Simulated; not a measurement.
Reactions of C₅H₁₀ (`C=CC(C)C`).

Isolated molecules relaxed with PBE0-D4/def2-TZVP; ΔE leaves out vibrations. CBS: MP2 limit from def2 TZ/QZ plus the TZ coupled-cluster correction, frozen cores. This one scheme is used for every species, atoms too. DFT in def2-TZVPP. Open shells (•) are unrestricted, without spin–orbit coupling. Spin–orbit coupling would lower the free atoms: a little for C. Bonds to Ge, Mg are less sure, by a few kJ/mol each and by 10 to 20 or more in all where they break to atoms, as the def2 sets lack core-valence functions. Scalar relativity is left out up to krypton. Each species was taken in one conformer, which may not be the lowest.

```json
{"reaction": "`C=CC(C)C` + `NB(N)O` → `CC(C)OB(N)N` + ethylene", "B2PLYP (kJ/mol)": "39", "HF/CBS(def2) (kJ/mol)": "32", "PBE0-D4 (kJ/mol)": "42", "CCSD(T)/CBS(def2) (kJ/mol)": "42"}
{"reaction": "`C=CC(C)C` + H₂ → `C=CCC` + CH₄", "B2PLYP (kJ/mol)": "-73", "HF/CBS(def2) (kJ/mol)": "-89", "PBE0-D4 (kJ/mol)": "-67", "CCSD(T)/CBS(def2) (kJ/mol)": "-63"}
{"reaction": "`C=CC(C)C` + `FC(F)(F)S` → `C=CSC(F)(F)F` + propane", "B2PLYP (kJ/mol)": "6", "HF/CBS(def2) (kJ/mol)": "14", "PBE0-D4 (kJ/mol)": "5", "CCSD(T)/CBS(def2) (kJ/mol)": "11"}
{"reaction": "`C=CC(C)C` → 5 C• + 10 H•", "B2PLYP (kJ/mol)": "6016", "HF/CBS(def2) (kJ/mol)": "4614", "PBE0-D4 (kJ/mol)": "6111", "CCSD(T)/CBS(def2) (kJ/mol)": "6064"}
{"reaction": "`C=CC(C)C` + `O=CN[SiH3]` → `C=CN([SiH3])C=O` + propane", "B2PLYP (kJ/mol)": "14", "HF/CBS(def2) (kJ/mol)": "21", "PBE0-D4 (kJ/mol)": "12", "CCSD(T)/CBS(def2) (kJ/mol)": "20"}
{"reaction": "`C=CC(C)C` + `[OH][Ge][Cl]` → `C[O][Ge][Cl]` + `C=CCC`", "B2PLYP (kJ/mol)": "50", "HF/CBS(def2) (kJ/mol)": "44", "PBE0-D4 (kJ/mol)": "55", "CCSD(T)/CBS(def2) (kJ/mol)": "59"}
{"reaction": "`C=CC(C)C` → `C=CCC` + `[CH2]` (triplet)", "B2PLYP (kJ/mol)": "426", "HF/CBS(def2) (kJ/mol)": "285", "PBE0-D4 (kJ/mol)": "435", "CCSD(T)/CBS(def2) (kJ/mol)": "441"}
{"reaction": "`C=CC(C)C` + `C=C1C=C1O` → `C=C1C=C1OC` + `C=CCC`", "B2PLYP (kJ/mol)": "39", "HF/CBS(def2) (kJ/mol)": "30", "PBE0-D4 (kJ/mol)": "46", "CCSD(T)/CBS(def2) (kJ/mol)": "48"}
{"reaction": "`C=CC(C)C` → `C[C@H]1C[C@@H]1C`", "B2PLYP (kJ/mol)": "20", "HF/CBS(def2) (kJ/mol)": "26", "PBE0-D4 (kJ/mol)": "3", "CCSD(T)/CBS(def2) (kJ/mol)": "22"}
{"reaction": "`C=CC(C)C` + `[MgH][Cl]` → `C[CH](C)[Mg][Cl]` + ethylene", "B2PLYP (kJ/mol)": "13", "HF/CBS(def2) (kJ/mol)": "27", "PBE0-D4 (kJ/mol)": "21", "CCSD(T)/CBS(def2) (kJ/mol)": "14"}
```

Largest T1 diagnostic: 0.015, for `O=CN[SiH3]`.

Wall times of runs on species here (2 to 18 atoms): PBE0-D4/def2-TZVPP single point (20 runs), 0.05 to 10 s each on 2 to 4 threads, plus one NVIDIA H100 GPU for one of the runs; PBE0-D4/def2-TZVP relaxation (20 runs), 0.15 to 47 s each on 2 to 4 threads, plus one NVIDIA H100 GPU for 2 of the runs; CCSD(T)/def2-TZVPP single point (20 runs), 0.1 s to 20 min each on 2 to 4 threads, plus one NVIDIA H100 GPU for 2 of the runs; PBE0-D4/def2-TZVP vibrational analysis (14 runs), 0.15 s to 3.1 min each on 2 to 4 threads. They ran on various AMD EPYC and Arm Neoverse processors (where recorded). Some hosts and some GPUs were shared, and the program was a development build.
